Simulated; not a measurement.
HAT-CN, `N#Cc1nc2c3nc(C#N)c(C#N)nc3c3nc(C#N)c(C#N)nc3c2nc1C#N`, relaxed as a singlet with RKS r2SCAN-D4/def2-SVP, starting from the GFN2-xTB geometry. Force threshold 0.03 eV/Å.

Single mean-field runs in def2-SVP are fitted with def2-universal-jkfit.

Start:

Cartesian coordinates in Å:
```
N 4.398 -1.843 3.767
C 3.650 -1.610 2.934
C 2.743 -1.352 1.871
N 1.759 -0.499 2.068
C 0.919 -0.266 1.062
C -0.171 0.663 1.257
N -0.312 1.258 2.438
C -1.314 2.097 2.597
C -1.479 2.745 3.851
N -1.642 3.287 4.845
C -2.226 2.361 1.531
C -3.300 3.271 1.720
N -4.154 4.009 1.910
N -2.087 1.772 0.362
C -1.075 0.924 0.199
C -0.908 0.262 -1.076
N -1.766 0.518 -2.059
C -1.596 -0.097 -3.211
C -2.505 0.166 -4.271
N -3.213 0.357 -5.149
C -0.517 -1.011 -3.401
C -0.349 -1.664 -4.653
N -0.251 -2.170 -5.674
N 0.334 -1.265 -2.430
C 0.161 -0.646 -1.265
C 1.083 -0.915 -0.185
N 2.078 -1.775 -0.383
C 2.907 -2.007 0.614
C 3.979 -2.921 0.422
N 4.855 -3.647 0.307
```

**Question.** Estimate the energy that the relaxation releases and the steps that it takes.

**Answer.** 22.2 kJ/mol, in 3 steps; 6.5 s on 4 threads of AMD EPYC 7R13 on a shared host and a share (37 GiB) of an NVIDIA H100 80GB HBM3. No frequencies were taken in this run, so the end may be a saddle point.

**Question.** Does the start keep its bonding and symmetry?

**Answer.** By distances, no bond broke or formed. The bond that changes most is C29–N30, from 1.14 to 1.16 Å (atoms count from 1). Point group D3h at the start, D3h at the end, both within 0.05 Å.

**Question.** Predict the relaxed structure.

**Answer.** 
```xyz
30

N     4.419   -1.837    3.824
C     3.668   -1.613    2.963
C     2.759   -1.357    1.883
N     1.768   -0.502    2.087
C     0.927   -0.272    1.071
C    -0.177    0.666    1.267
N    -0.311    1.264    2.457
C    -1.320    2.109    2.609
C    -1.477    2.759    3.879
N    -1.626    3.298    4.900
C    -2.237    2.373    1.536
C    -3.326    3.291    1.717
N    -4.201    4.039    1.889
N    -2.104    1.782    0.358
C    -1.085    0.928    0.204
C    -0.914    0.260   -1.085
N    -1.782    0.525   -2.069
C    -1.605   -0.094   -3.227
C    -2.528    0.180   -4.292
N    -3.262    0.385   -5.171
C    -0.521   -1.016   -3.419
C    -0.344   -1.680   -4.680
N    -0.221   -2.205   -5.711
N     0.338   -1.279   -2.446
C     0.160   -0.653   -1.276
C     1.093   -0.923   -0.184
N     2.094   -1.787   -0.389
C     2.925   -2.014    0.618
C     4.003   -2.940    0.413
N     4.886   -3.686    0.273
```
Bond lengths: 18 × C–N 1.16 to 1.34 Å; 15 × C–C 1.42 to 1.46 Å.
